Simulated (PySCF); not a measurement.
C3H12OSi2.
Z-matrix (Å and degrees, PBE0-D3(BJ)/def2-SVP geometry), rows numbered from 1:
```
C 
C   1  1.5218
C   2  1.5287  1  113.26
Si  3  1.8708  2  114.25  1  -179.99
O   4  1.6625  3  108.67  2   179.33
Si  5  1.6539  4  146.87  3  -173.27
H   1  1.1018  2  111.09  3    60.05
H   1  1.1018  2  111.09  3   -59.42
H   1  1.1009  2  111.64  3  -179.68
H   2  1.1044  1  109.27  3  -122.45
H   2  1.1044  1  109.27  3   122.47
H   3  1.1049  2  110.44  1   -58.44
H   3  1.1048  2  110.47  1    58.26
H   4  1.4975  3  110.69  2   -60.62
H   4  1.4981  3  110.59  2    59.28
H   6  1.4952  5  110.65  4   -61.30
H   6  1.4905  5  108.49  4   178.85
H   6  1.4953  5  110.50  4    59.10
```

The closed-shell ground state was solved at several levels (PySCF, density fitting, gas phase, non-relativistic).

```json
{"level": "PBE0/pcSseg-1", "basis functions": "176", "total energy (Eh)": "-775.3050", "HOMO (eV)": "-8.28", "LUMO (eV)": "0.24", "gap (eV)": "8.52", "dipole (D)": "0.62"}
{"level": "B97-2/pcSseg-1", "basis functions": "176", "total energy (Eh)": "-775.7420", "HOMO (eV)": "-8.04", "LUMO (eV)": "0.28", "gap (eV)": "8.32", "dipole (D)": "0.62"}
```

(1) Estimate the row for CAM-B3LYP/def2-SVPD, a basis of 227 functions; the other rows only guide the guess.

(2) Over all these levels, which gives the widest orbital gap and which the narrowest?

(3) How far do the dipole and the HOMO energy spread over the levels?

Answers

(1) Total energy -775.4265 Eh, HOMO -9.63 eV, LUMO 0.88 eV, gap 10.51 eV, dipole 0.70 D.

(2) CAM-B3LYP/def2-SVPD (range-separated hybrid) has the widest, 10.51 eV, and B97-2/pcSseg-1 (global hybrid, 21 % exact exchange) the narrowest, 8.32 eV. Functional and basis both differ between the two, so the spread mixes both effects.

(3) The dipole runs from 0.62 to 0.70 D (mean 0.65 D) and the HOMO from -9.63 to -8.04 eV.

One conformer stands for the species.

Wall time of the runs with 18 atoms in the input: B97-2/pcSseg-1 NMR shielding, 17 s; PBE0/pcSseg-1 NMR shielding, 19 s; TDDFT CAM-B3LYP/def2-SVPD, 4.1 min. They ran on one thread of Arm Neoverse V2. Each time covers all that its run computed. The hosts were shared with other jobs.
